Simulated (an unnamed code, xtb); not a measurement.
**Isomers of C4H4ClF3 in order of energy**

11 gas-phase structures of C4H4ClF3, from a drawn sample of its isomers (lower ones may exist). Each was relaxed with GFN2-xTB; where two conformers were screened, the lower at r2SCAN-D4/def2-SVP is listed:

A. `FC(F)[C@@H]1[C@H](F)[C@@H]1Cl`, a singlet
B. `C/C=C(\Cl)C(F)(F)F`, a singlet
C. `C=C(F)CC(F)(F)Cl`, a singlet
D. `C/C(F)=C/C(F)(F)Cl`, a singlet
E. `C/C(Cl)=C\C(F)(F)F`, a singlet
F. `C/C(F)=C(/F)[C@H](F)Cl`, a singlet
G. `C/C(=C/Cl)C(F)(F)F`, a singlet
H. `FC/C(F)=C\[C@H](F)Cl`, a singlet
I. `FC(F)(F)C1(Cl)CC1`, a singlet
J. `F[C@@H]1C[C@@H](F)C1(F)Cl`, a singlet
K. `C[C@H](Cl)C(F)=C(F)F`, a singlet

Estimate their order in r2SCAN-D4/def2-SVP energy at these geometries, lowest first.

Calculated order at r2SCAN-D4/def2-SVP: E (0.0), B (0.8), G (3.5), I (5.9), D (10.2), C (11.8), K (23.5), F (24.6), J (24.8), A (27.1), H (27.7) kcal/mol. Less than 1 kcal/mol parts E and B; F and J; A and H, so the order within those pairs means little.

Energies above the lowest of each column, in kcal/mol; the last columns are at PBE0-D3(BJ)/def2-SVP geometries and were run for some of them only (a dash: not run or not comparable):

| structure | GFN2-xTB | HF/STO-3G | r2SCAN-D4/def2-SVP | PBE0-D3(BJ)/def2-SVP | CCSD(T)/def2-SVP + ΔMP2/def2-TZVPP |
| --- | --- | --- | --- | --- | --- |
| E | 0.0 | 7.0 | 0.0 | 0.0 | 0.0 |
| B | 3.7 | 6.8 | 0.8 | 0.5 | 1.2 |
| G | 3.9 | 9.6 | 3.5 | 3.1 | 3.5 |
| I | 3.9 | 5.7 | 5.9 | 4.1 | 8.5 |
| D | 8.9 | 8.0 | 10.2 | 10.9 | 11.6 |
| C | 11.0 | 12.1 | 11.8 | 11.8 | – |
| K | 15.4 | 11.8 | 23.5 | – | – |
| F | 14.8 | 17.4 | 24.6 | – | – |
| J | 7.8 | 0.0 | 24.8 | – | – |
| A | 14.1 | 21.1 | 27.1 | – | – |
| H | 15.6 | 24.0 | 27.7 | – | – |

CCSD(T)/def2-SVP + ΔMP2/def2-TZVPP puts E lowest of those it was run on; HF/STO-3G picks J. Flexible structures stand in one conformer each, not always the lowest. G keeps a small imaginary mode. Frequencies (GFN2-xTB) were run for B, D, E, G, I alone. The ΔMP2 step shifts differences by up to 3.1 kcal/mol, which makes them less sure. ΔMP2 is the change of the MP2 energy from the smaller to the larger basis.

Over these structures GFN2-xTB departs from r2SCAN-D4/def2-SVP by 5.9 kcal/mol on average once a common shift is removed. The r2SCAN-D4/def2-SVP energy: about 1.8 s on a shared host (unnamed code, xtb 6.7.1).

Hardware for the timed runs behind this: 4 threads of Arm Neoverse V1. The machines were shared, and the unnamed code was a development build.
